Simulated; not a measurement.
Nudged elastic band run: GaSn₄Se₈

The input (input.yaml):

```yaml
crystal:
  lattice:
    - [7.74, 0.0, 0.0]
    - [-3.87, 6.703037, 0.0]
    - [0.0, 0.0, 15.9]
  atoms:
    - { symbol: Sn, position: [-0.00315609, -0.00658011, 0.15019244] }
    - { symbol: Se, position: [0.33738915, 0.16264736, 0.25158112] }
    - { symbol: Se, position: [0.16677381, 0.33326599, 0.05415104] }
    - { symbol: Sn, position: [-0.00315573, 0.50319367, 0.15017368] }
    - { symbol: Se, position: [0.33737682, 0.67449479, 0.25157824] }
    - { symbol: Se, position: [0.16974455, 0.83476238, 0.04917624] }
    - { symbol: Sn, position: [0.50010525, -6.581e-05, 0.14490101] }
    - { symbol: Se, position: [0.82554571, 0.1626617, 0.25157779] }
    - { symbol: Se, position: [0.66527465, 0.33029349, 0.04917694] }
    - { symbol: Sn, position: [0.50661794, 0.50319397, 0.1501956] }
    - { symbol: Se, position: [0.83344725, 0.66659508, 0.25362402] }
    - { symbol: Se, position: [0.66527962, 0.83475641, 0.04918139] }
    - { symbol: Ga, position: [0.50013026, -8.223e-05, 0.36555988] }
magnetization:
  spin_polarized: true
basis:
  ecutwfc: 420.0
kpoints:
  mp_grid: { grid: [2, 2, 1] }
hamiltonian:
  xc: pbe
  dispersion: d3bj
scf:
  occupations: { method: gaussian, width: 0.05 }
  lower_state_search: "off"
neb:
  images: 5
  f_tol: 0.05
  initial_path: idpp
  max_iterations: 68
  final_atoms:
    - { symbol: Sn, position: [0.0, 0.0, 0.14520643] }
    - { symbol: Se, position: [0.33750185, 0.16875092, 0.25184923] }
    - { symbol: Se, position: [0.1669233, 0.3338466, 0.04970556] }
    - { symbol: Sn, position: [0.00108052, 0.50054025, 0.14923706] }
    - { symbol: Se, position: [0.33333332, 0.66666665, 0.24973207] }
    - { symbol: Se, position: [0.16692329, 0.83307667, 0.04970556] }
    - { symbol: Sn, position: [0.49945975, -0.00108053, 0.14923706] }
    - { symbol: Se, position: [0.83124909, 0.16875092, 0.25184923] }
    - { symbol: Se, position: [0.66666668, 0.33333332, 0.05093043] }
    - { symbol: Sn, position: [0.49945973, 0.50054025, 0.14923706] }
    - { symbol: Se, position: [0.83124908, 0.66249813, 0.25184923] }
    - { symbol: Se, position: [0.66615338, 0.83307667, 0.04970556] }
    - { symbol: Ga, position: [0.66666668, 0.33333332, 0.36527755] }
  order_check: true
```

Command:

```bash
$ dft run input.yaml --threads 4 --pin off --max-ram 10240MiB --backend cpu --events-out ev --progress --plain --runs-dir out
```

Output, in part (warnings, iteration lines):

```
NEB end point (image 0): max|allowed force component| = 1.474e-2 eV/Å (the criterion of neb.relax_end_points is 1.000e-2)
NEB end point (image 6): max|allowed force component| = 6.423e-3 eV/Å (the criterion of neb.relax_end_points is 1.000e-2)
WARN: dispersion: an atom stands within reach of a switch of its C6 between two reference coordination numbers of its element: through that C6 alone, e_disp changes by 0.025 eV or more while the distances to its neighbours run over a stretch of 0.05 Å that contains this geometry (sites counted from …
NEB iter   1: max|band force component| = 4.078e-1 eV/Å  barrier→ = 0.2115 eV  barrier← = 0.1663 eV  CI = image 3  Δτ_max = 0.1359 Å  (86 SCF iters)
NEB iter   2: max|band force component| = 6.095e-1 eV/Å  barrier→ = 0.2493 eV  barrier← = 0.2041 eV  CI = image 3  Δτ_max = 0.0698 Å  (49 SCF iters)
NEB iter   3: max|band force component| = 1.060e-1 eV/Å  barrier→ = 0.1626 eV  barrier← = 0.1174 eV  CI = image 3  Δτ_max = 0.0601 Å  (42 SCF iters)
NEB iter   4: max|band force component| = 8.762e-2 eV/Å  barrier→ = 0.1524 eV  barrier← = 0.1072 eV  CI = image 3  Δτ_max = 0.1368 Å  (39 SCF iters)
NEB iter   5: max|band force component| = 5.464e-1 eV/Å  barrier→ = 0.2226 eV  barrier← = 0.1775 eV  CI = image 4  Δτ_max = 0.0678 Å  (39 SCF iters)
NEB iter   6: max|band force component| = 4.241e-1 eV/Å  barrier→ = 0.1759 eV  barrier← = 0.1308 eV  CI = image 4  Δτ_max = 0.1351 Å  (34 SCF iters)
NEB iter   7: max|band force component| = 5.266e-1 eV/Å  barrier→ = 0.1449 eV  barrier← = 0.0997 eV  CI = image 3  Δτ_max = 0.2000 Å  (35 SCF iters)
NEB iter   8: max|band force component| = 1.216e-1 eV/Å  barrier→ = 0.1490 eV  barrier← = 0.1038 eV  CI = image 3  Δτ_max = 0.0350 Å  (36 SCF iters)
NEB iter   9: max|band force component| = 2.372e-2 eV/Å  barrier→ = 0.1490 eV  barrier← = 0.1038 eV  CI = image 3  Δτ_max = 0.0000 Å  (224 SCF iters)
```

The forces met the threshold. By the program's own check the climbing image is a first-order saddle point (lowest curvatures found: -0.43 and 1.07 eV/Å²). Limits of this set-up: coarse k mesh, slab without dipole correction.

Final band:

```json
{"image": "0", "path coordinate (Å)": "0.00", "energy (eV)": "0.000"}
{"image": "1", "path coordinate (Å)": "0.39", "energy (eV)": "0.039"}
{"image": "2", "path coordinate (Å)": "0.77", "energy (eV)": "0.117"}
{"image": "3", "path coordinate (Å)": "1.16", "energy (eV)": "0.149"}
{"image": "4", "path coordinate (Å)": "1.51", "energy (eV)": "0.125"}
{"image": "5", "path coordinate (Å)": "1.87", "energy (eV)": "0.069"}
{"image": "6", "path coordinate (Å)": "2.22", "energy (eV)": "0.045"}
```

The run took 5.6 min on 4 threads of Intel(R) Xeon(R) Platinum 8488C (Sapphire Rapids) (shared host), peak memory 4.7 GiB.
